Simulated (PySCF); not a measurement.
Gas-phase reaction: 4 ZnCH3 + 2 C4H10 (n-butane) ⇌ 4 ZnH2 + 3 C4H8 (1-butene)

Method: PySCF energies plus ideal-gas RRHO corrections (1 bar). S°(298 K) at PBE0/def2-TZVP differs from the NASA 1993 table for C4H10 (n-butane) (-9 J/mol/K), C4H8 (1-butene) (-15 J/mol/K); whether the harmonic model or the table's entry is off was not settled. † marks an energy on the PBE0/def2-TZVP geometry and frequencies; other levels use their own. MP2 and CCSD(T) freeze the core. 6-31G* has spherical d functions here. Open shells (unrestricted): ZnCH3 (multiplicity 2); the rest are closed-shell singlets. B3LYP is the form with VWN-RPA correlation. Zn: all electrons, no relativistic terms. ZnCH3, ZnH2: computed as isolated molecules; such fragments, hydroxides, amides, oligomers or adducts are transient or little studied in the gas. MP2 isn't extrapolated to the basis-set limit; its ΔH°(298 K) is 31.4 kJ in def2-SVP and 29.5 kJ in def2-TZVPP. CCSD(T) isn't extrapolated to the basis-set limit. The harmonic model lacks anharmonicity and excited electronic states, which grow with temperature; levels with a mode under 35 cm⁻¹ are left out. Internal rotation in C4H10 (n-butane), C4H8 (1-butene) is treated as a harmonic vibration of one conformer, which makes the entropy rough.

ΔH° and ΔS° at 298 K: B3LYP/6-31G* 129 kJ, 79 J/K; BLYP/def2-TZVP† 11 kJ, 63 J/K; CCSD(T)/def2-SVP† 13 kJ, 63 J/K; MP2/def2-SVP† 31 kJ, 63 J/K; PBE0/def2-SVP† 70 kJ, 63 J/K.

Task: With the heat capacities included, give log10 K (1 bar) at 1000, 1400, 1600, 1800, 2500 K from B3LYP/6-31G*, BLYP/def2-TZVP†, CCSD(T)/def2-SVP†, MP2/def2-SVP†, PBE0/def2-SVP†.

Result: 
```csv
T (K),B3LYP/6-31G*,BLYP/def2-TZVP†,CCSD(T)/def2-SVP†,MP2/def2-SVP†,PBE0/def2-SVP†
1000,-1.8,3.3,3.2,2.2,0.2
1400,0.6,3.8,3.7,3.0,1.6
1600,1.4,4.0,3.9,3.3,2.0
1800,2.0,4.1,4.1,3.5,2.4
2500,3.4,4.5,4.5,4.1,3.3
```
